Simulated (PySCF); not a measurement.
Compound: C4H4O4S.
Bonds: O1–S2 (double), S2–O3 (double), S2–O4, S2–C5, C5–C6 (aromatic), C6–C7 (aromatic), C7–C8 (aromatic), C8–O9 (aromatic), C5–O9 (aromatic). Hydrogens: H10 on O4; H11 on C6; H12 on C7; H13 on C8.

The same species was optimised twice, with GFN2-xTB and with PBE0-D3(BJ)/def2-SVP (PySCF), and the same property calculations (PySCF, gas phase) were run on both structures.

```csv
coordinate,GFN2-xTB,PBE0-D3(BJ)/def2-SVP,change
S2–C5 (Å),1.767,1.746,-0.021
O1=S2 (Å),1.429,1.449,+0.020
S2=O3 (Å),1.421,1.441,+0.020
S2–O4 (Å),1.608,1.619,+0.011
C6–C7 (Å),1.417,1.426,+0.009
C5–C6 (Å),1.360,1.364,+0.004
C5–O9 (Å),1.343,1.346,+0.003
C7–C8 (Å),1.363,1.366,+0.003
C8–O9 (Å),1.343,1.346,+0.003
O1–S2–O3 (°),120.1,123.4,+3.3
O3–S2–O4 (°),109.1,107.0,-2.1
O4–S2–C5 (°),100.5,102.2,+1.7
O3–S2–C5 (°),108.1,106.4,-1.7
S2–C5–C6 (°),131.7,130.2,-1.5
S2–C5–O9 (°),117.2,118.3,+1.1
O1–S2–C5 (°),110.2,109.2,-1.0
C5–C6–C7 (°),105.6,105.1,-0.5
O1–S2–C5–C6 (°),-131,-134,-3
```

Rotational constants: A = 3264, B = 1082, C = 965.7 MHz (GFN2-xTB) against A = 3198, B = 1090, C = 968.6 MHz (PBE0-D3(BJ)/def2-SVP). Point groups within 0.08 Å: C1 and C1.

On the GFN2-xTB structure: lowest singlet, TDDFT (eV) 5.94 [CAM-B3LYP/def2-SVPD]; lowest triplet, Tamm–Dancoff (eV) 3.84 [CAM-B3LYP/def2-SVPD]; isotropic polarisability (au) 76.7 [CAM-B3LYP/def2-SVPD]; HOMO (eV) -8.98 [CAM-B3LYP/def2-SVPD]; LUMO (eV) -0.13 [CAM-B3LYP/def2-SVPD]; dipole (D) 4.54 [CAM-B3LYP/def2-SVPD]; HOMO (eV) -7.63 [PBE0/pcSseg-1]; LUMO (eV) -1.06 [PBE0/pcSseg-1]; dipole (D) 4.31 [PBE0/pcSseg-1]; GIAO shielding of O1/O3 (mean) (ppm) 106.7 [PBE0/pcSseg-1]; GIAO shielding of S2 (ppm) 214.8 [PBE0/pcSseg-1]; GIAO shielding of O4 (ppm) 122.1 [PBE0/pcSseg-1]; GIAO shielding of C5 (ppm) 31.5 [PBE0/pcSseg-1]; GIAO shielding of C6 (ppm) 64.7 [PBE0/pcSseg-1]; GIAO shielding of C7 (ppm) 68.8 [PBE0/pcSseg-1]; GIAO shielding of C8 (ppm) 35.6 [PBE0/pcSseg-1]; GIAO shielding of O9 (ppm) 35.4 [PBE0/pcSseg-1].

Problem. What do these properties become on the PBE0-D3(BJ)/def2-SVP structure?

Solution. 
```csv
property,level,on GFN2-xTB,on PBE0-D3(BJ)/def2-SVP,change
"lowest singlet, TDDFT (eV)",CAM-B3LYP/def2-SVPD,5.94,5.88,-0.06
"lowest triplet, Tamm–Dancoff (eV)",CAM-B3LYP/def2-SVPD,3.84,3.81,-0.03
isotropic polarisability (au),CAM-B3LYP/def2-SVPD,76.7,77.7,+1.0
HOMO (eV),CAM-B3LYP/def2-SVPD,-8.98,-9.02,-0.04
LUMO (eV),CAM-B3LYP/def2-SVPD,-0.13,-0.23,-0.10
dipole (D),CAM-B3LYP/def2-SVPD,4.54,4.69,+0.15
"energy, GFN2-xTB geometry as zero (kcal/mol)",CAM-B3LYP/def2-SVPD,0.0,-1.9,-1.9
HOMO (eV),PBE0/pcSseg-1,-7.63,-7.67,-0.04
LUMO (eV),PBE0/pcSseg-1,-1.06,-1.17,-0.11
dipole (D),PBE0/pcSseg-1,4.31,4.47,+0.16
"energy, GFN2-xTB geometry as zero (kcal/mol)",PBE0/pcSseg-1,0.0,-2.0,-2.0
GIAO shielding of O1/O3 (mean) (ppm),PBE0/pcSseg-1,106.7,96.2,-10.5
GIAO shielding of S2 (ppm),PBE0/pcSseg-1,214.8,200.5,-14.3
GIAO shielding of O4 (ppm),PBE0/pcSseg-1,122.1,110.8,-11.3
GIAO shielding of C5 (ppm),PBE0/pcSseg-1,31.5,32.0,+0.5
GIAO shielding of C6 (ppm),PBE0/pcSseg-1,64.7,61.3,-3.4
GIAO shielding of C7 (ppm),PBE0/pcSseg-1,68.8,67.5,-1.3
GIAO shielding of C8 (ppm),PBE0/pcSseg-1,35.6,34.1,-1.5
GIAO shielding of O9 (ppm),PBE0/pcSseg-1,35.4,34.9,-0.5
```

The heavy atoms differ by 0.043 Å rms after alignment. Among bonds between heavy atoms O1=S2, S2=O3 and S2–C5 change most and about equally (-0.021 to +0.020 Å). Changes are differences of the printed values. Neither structure is proved a minimum here.

Shape of the structure used: `[O:1]=[S:2](=[O:3])([OH:4])[c:5]1[cH:6][cH:7][cH:8][o:9]1`: O1–S2–C5–C6 -134°, H–O4–S2–O1 -15°.

Wall-clock times with 13 atoms in the input: PBE0/pcSseg-1 NMR shielding (2 runs), 21 to 25 s each; TDDFT CAM-B3LYP/def2-SVPD (2 runs), 78 s to 2.8 min each; PBE0-D3(BJ)/def2-SVP geometry optimisation, 2.4 min. They ran on one thread (processor not recorded). Each time covers all that its run computed.
